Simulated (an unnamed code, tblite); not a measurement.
Cost and result up the ladder for cis-[Co(NCS)2(en)2]+ (C₆H₁₆CoN₆S₂⁺) (31 atoms). Total charge 1; singlet. Geometry: PBE-D4/def2-SVP.

```csv
atom,x (Å),y (Å),z (Å)
Co1,0.155,0.194,-0.075
N2,0.017,2.072,0.143
C3,0.801,3.001,0.240
S4,1.744,4.275,0.386
N5,1.821,0.241,-0.978
C6,2.437,1.069,-1.629
S7,3.312,2.074,-2.497
N8,-1.715,0.125,0.741
C9,-2.653,0.618,-0.308
C10,-2.205,0.058,-1.649
N11,-0.771,0.389,-1.801
H12,-2.034,-0.786,1.104
H13,-1.733,0.782,1.536
H14,-3.707,0.355,-0.086
H15,-2.567,1.723,-0.320
H16,-2.315,-1.047,-1.677
H17,-2.820,0.467,-2.478
H18,-0.643,1.398,-1.991
H19,-0.321,-0.114,-2.580
N20,1.142,0.080,1.622
C21,1.196,-1.326,2.084
C22,1.400,-2.193,0.851
N23,0.356,-1.834,-0.151
H24,2.081,0.411,1.342
H25,0.808,0.729,2.349
H26,2.002,-1.492,2.828
H27,0.235,-1.567,2.586
H28,2.380,-1.958,0.390
H29,1.387,-3.273,1.103
H30,-0.495,-2.396,0.004
H31,0.703,-2.076,-1.091
```

The unnamed code on 2 threads of AMD EPYC 7R13 on a shared host and a share (18 GiB) of an NVIDIA H100 80GB HBM3; xTB runs through tblite. Times are rough, summed over both states, and most runs start from the orbitals of an earlier one. No level here is sound enough to serve as a yardstick. The other state is a quintet at its own geometry.

The xTB rows come from tblite. HSE06 is defined as in plane-wave codes, on full-range PBE exchange. Single mean-field runs in def2-TZVP are fitted with def2-universal-jkfit. HOMO above LUMO, or a gap near zero within one spin, warns that the state may not be the lowest or that an electron is smeared out. The name describes the singlet; other states may take another shape.

Run but left out: B2PLYP/def2-TZVP (singlet: restricted singlet, unstable in another Hartree–Fock run and untested here).

xTB has no spin-polarisation term.

```
                          level  functions  wall time  quintet − singlet (eV)                                                                           remarks
                       GFN2-xTB         91          –                    2.03                                                                                 –
                       GFN1-xTB        107          –                    2.36                                                                                 –
 PBE-D4/def2-TZVP (with forces)        587       11 s                    1.00  gap within one spin near zero (quintet), restricted SCF unstable in HF (singlet)
            r2SCAN-D4/def2-TZVP        587       13 s                    0.75                                           restricted SCF unstable in HF (singlet)
PBE0-D4/def2-TZVP (with forces)        587       14 s                    0.56                                           restricted SCF unstable in HF (singlet)
             HSE06-D4/def2-TZVP        587       17 s                    0.51                                           restricted SCF unstable in HF (singlet)
              ωB97M-V/def2-TZVP        587       32 s                    1.07                                           restricted SCF unstable in HF (singlet)
```
